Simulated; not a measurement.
Computed with an electronic-structure code on PBE0-D4/def2-TZVP structures; ΔE is electronic, products minus reactants. CCSD(T)/CBS is the MP2 limit (def2-TZVPP, def2-QZVPP) plus CCSD(T) − MP2 in def2-TZVPP, frozen cores. Functionals use def2-TZVPP. B3LYP here is the variant with VWN-RPA as its local correlation; programs differ in this. Elements past krypton have def2 core potentials. For Ga, Sb outer-core shells are correlated without core-valence functions, which leaves a few kJ/mol of doubt a bond. Scalar relativity is left out up to krypton. One conformer a species, not always the lowest.

Consider the substitution at a C–Sb bond: `C[S][SbH][CH3]` + `[OH][GaH][OH]` → `C[O][GaH][OH]` + `C[S][SbH2]`.

Task: Is it downhill or uphill in electronic energy at CCSD(T)/CBS, and by how much? (Estimate.)

Result: The calculation gave: Uphill: ΔE = +22.2 kcal/mol.

Task: What do these levels give: PBE-D4, r2SCAN-D4, B3LYP-D4, ωB97M-V, PBE0, B3LYP, HF/def2-TZVPP, MP2/def2-TZVPP, CCSD/def2-TZVPP, SCS-MP2/def2-QZVPP, HF/CBS(def2), CCSD/CBS(def2)? (An estimate is asked.)

Result: the program gave: PBE-D4 19.8, r2SCAN-D4 20.1, B3LYP-D4 19.0, ωB97M-V 20.0, PBE0 19.6, B3LYP 18.5, HF/def2-TZVPP 16.7, MP2/def2-TZVPP 23.2, CCSD/def2-TZVPP 20.0, SCS-MP2/def2-QZVPP 22.3, HF/CBS(def2) 16.8, CCSD/CBS(def2) 21.7 kcal/mol.

Largest T1 diagnostic among the species: 0.015.

In def2-TZVPP, CCSD(T) changes the Hartree–Fock value by +3.8 kcal/mol (the triples alone add +0.5 kcal/mol) and MP2 changes it by +6.5 kcal/mol.

Wall times of runs on species here (6 to 11 atoms): PBE-D4/def2-TZVPP single point (4 runs), 1 to 3.5 s each on 2 to 4 threads; PBE0-D4/def2-TZVP vibrational analysis (3 runs), 31 s to 2.4 min each on 2 to 4 threads, plus one NVIDIA H100 GPU for one of the runs. They ran on various AMD EPYC and Arm Neoverse processors. The hosts and some GPUs were shared, and the program was a development build.
